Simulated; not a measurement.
Reactions of CH₅FSeSi, SMILES `FC([SiH3])[SeH]`.

Computed with an electronic-structure code on PBE0-D4/def2-TZVP structures; ΔE is electronic, products minus reactants. CCSD(T)/CBS adds triple-zeta CCSD(T) − MP2 to the extrapolated MP2 energy (def2 sets, frozen cores). This one scheme is used for every species, atoms too. Functionals use def2-TZVPP. B3LYP here is the variant with VWN-RPA as its local correlation; programs differ in this. No spin–orbit coupling; open shells (•) take unrestricted orbitals. Spin–orbit coupling would lower the free atoms: a little for C, F, Si; clearly for Se. Bonds to Se are less sure, by a few kJ/mol each and by 10 to 20 or more in all where they break to atoms, as the def2 sets lack core-valence functions. Scalar relativity is left out up to krypton. One conformer a species, not always the lowest.

| reaction | B3LYP-D4 (eV) | B2PLYP (eV) |
| --- | --- | --- |
| `FC([SiH3])[SeH]` + NH₃ → `NC(F)[SeH]` + SiH₄ | 0.26 | 0.26 |
| `FC([SiH3])[SeH]` + `BBCl` → `ClBB[SeH]` + `FC[SiH3]` | -1.32 | -1.35 |
| `FC([SiH3])[SeH]` + H₂S → `FC([SiH3])S` + H₂Se | 0.02 | 0.02 |
| `FC([SiH3])[SeH]` → C• + F• + 5 H• + Se• + Si• | 28.98 | 28.60 |
| `FC([SiH3])[SeH]` → `FC[Se][SiH3]` | -0.73 | -0.75 |

Problem. Give the CCSD(T)/CBS values in the same order. (Best estimate.)

Solution. The program gave: 0.35, -1.35, 0.04, 29.14, -0.75 eV.

Largest T1 diagnostic: 0.014, for `ClBB[SeH]`.

Wall-clock times of runs on species here (3 to 9 atoms): PBE0-D4/def2-TZVPP single point (11 runs), 0.25 to 3.6 s each on 2 to 4 threads; PBE0-D4/def2-TZVP vibrational analysis (9 runs), 2.9 s to 2.3 min each on 2 threads. They ran on various AMD EPYC, Arm Neoverse and Intel Xeon processors (where recorded). Some hosts were shared, so the times are rough. The program was a development build.
